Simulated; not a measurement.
Born–Oppenheimer molecular dynamics of H8OSSi3 (13 atoms, charge 0, multiplicity 1). It starts from a relaxed structure.

Level of theory: RKS PBE/STO-3G.

```yaml
ensemble: NVE (velocity Verlet)
time_step: 0.5 fs
steps_asked: 225
starting_velocities_drawn_for: 300 K
masses: H 2.014 u
seed: 952888
```

First frame:

```xyz
13
Properties=species:S:1:pos:R:3
O -2.198 0.211 2.122
Si -0.824 -0.569 1.387
Si 0.215 0.614 -0.277
Si 1.937 -0.542 -1.179
S -1.103 1.217 -1.868
H -2.888 0.214 1.349
H 0.098 -0.771 2.498
H -1.195 -1.893 0.874
H 0.764 1.829 0.329
H 2.639 0.242 -2.186
H 2.898 -0.906 -0.148
H 1.481 -1.771 -1.810
H -1.802 2.090 -1.076
```

Problem. What does the run give?

Solution. The run went to its last step.

| Item | Value |
| --- | --- |
| steps done | 225 |
| time covered | 112.5 fs |
| mean temperature over the second half | 139 K |
| spread of the potential energy over the second half | 2.6 meV per atom |
| mean potential energy of the second half above the start | 17.7 meV per atom |

The conserved energy stayed within 0.095 meV per atom of its start (net change 0.055 meV per atom), so the integration is sound. Over the second half the temperature averaged 0.46 of the 300 K drawn at the start: a run that starts near a minimum puts about half its kinetic energy into the potential. A run of 0.11 ps of so small a system gives no equilibrium averages. Limits of this set-up: minimal basis.

Problem. What happens to the structure?

Solution. The same pairs are bonded in the first frame and the last. Pairs count as bonded within 1.25 times the sum of covalent radii (0.12 Å more for H–H). Another seed would give other details.

Problem. How do temperature and energy run in time?

Solution. 
| time (fs) | T (K) | potential energy less start (eV) | conserved less start (meV/atom) |
| --- | --- | --- | --- |
| 0 | 300 | 0.000 | 0.00 |
| 3.5 | 182 | 0.169 | 0.09 |
| 7 | 177 | 0.176 | 0.05 |
| 10.5 | 160 | 0.200 | 0.05 |
| 14 | 108 | 0.275 | 0.09 |
| 17.5 | 219 | 0.116 | 0.02 |
| 21 | 186 | 0.163 | 0.07 |
| 24.5 | 185 | 0.165 | 0.06 |
| 28 | 202 | 0.140 | 0.04 |
| 31.5 | 130 | 0.243 | 0.08 |
| 35 | 168 | 0.188 | 0.05 |
| 38.5 | 158 | 0.202 | 0.05 |
| 42 | 119 | 0.259 | 0.08 |
| 45.5 | 163 | 0.195 | 0.03 |
| 49 | 121 | 0.256 | 0.07 |
| 52.5 | 151 | 0.213 | 0.05 |
| 56 | 166 | 0.192 | 0.04 |
| 59.5 | 123 | 0.253 | 0.07 |
| 63 | 154 | 0.208 | 0.04 |
| 66.5 | 120 | 0.256 | 0.06 |
| 70 | 109 | 0.272 | 0.06 |
| 73.5 | 136 | 0.234 | 0.05 |
| 77 | 110 | 0.271 | 0.06 |
| 80.5 | 138 | 0.230 | 0.06 |
| 84 | 172 | 0.183 | 0.04 |
| 87.5 | 142 | 0.225 | 0.07 |
| 91 | 158 | 0.202 | 0.04 |
| 94.5 | 112 | 0.268 | 0.06 |
| 98 | 98 | 0.288 | 0.07 |
| 101.5 | 145 | 0.221 | 0.04 |
| 105 | 151 | 0.213 | 0.06 |
| 108.5 | 178 | 0.174 | 0.05 |
| 112 | 170 | 0.185 | 0.05 |

Time of the run: 8.5 min on 1 thread of Arm Neoverse V1 (shared host), peak memory 0.088 GiB.
